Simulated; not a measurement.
The numbers below are computed, except where a source is named.
Dispersion coefficients C6 (hartree bohr^6) between ground-configuration atoms and ions, from the Casimir-Polder integral (3/pi) of alpha_A(iw) alpha_B(iw). Level of theory: non-relativistic Kohn-Sham, LB94 model potential, spin-polarised, spherical densities, point nucleus; open shells are filled with parallel spins first (spin-orbit coupling, left out, can overturn this in heavy ions) (a radial shooting solver on a logarithmic mesh with Libxc functionals). Response by self-consistent Sternheimer equations with the Hartree and adiabatic LDA kernel. For heavy and open-shell atoms this level of theory can miss by tens of per cent.

C6,Pa,Mo2+,Ar3+,Tm+,Bi,Xe+,Kr
Pa,3367,,,,,,
Mo2+,312.7,50.37,,,,,
Ar3+,130.1,22.34,9.977,,,,
Tm+,1289,131.6,55.45,500.5,,,
Bi,1345,164.1,70.44,538.0,625.0,,
Xe+,585.1,88.30,38.88,243.0,300.8,157.5,
Kr,539.3,80.11,35.23,223.2,275.5,143.4,130.7

Static polarisabilities (bohr^3): Pa ([Rn] 5f2 6d1 7s2) 189.4, Mo2+ ([Kr] 4d4) 9.416, Ar3+ ([Ne] 3s2 3p3) 3.642, Tm+ ([Xe] 4f13 6s1) 65.21, Bi ([Hg] 6p3) 51.53, Xe+ ([Kr] 4d10 5s2 5p5) 18.18, Kr ([Kr]) 16.97. The combination rule 2 Ca Cb / ((alpha_b/alpha_a) Ca + (alpha_a/alpha_b) Cb) gives 223.8 for Xe+-Tm+, against 243.0 from the integral.

Timing: 7 timed runs behind this took 0.34 to 4.5 s of wall time each (median 1 s), on one thread (processor not recorded).
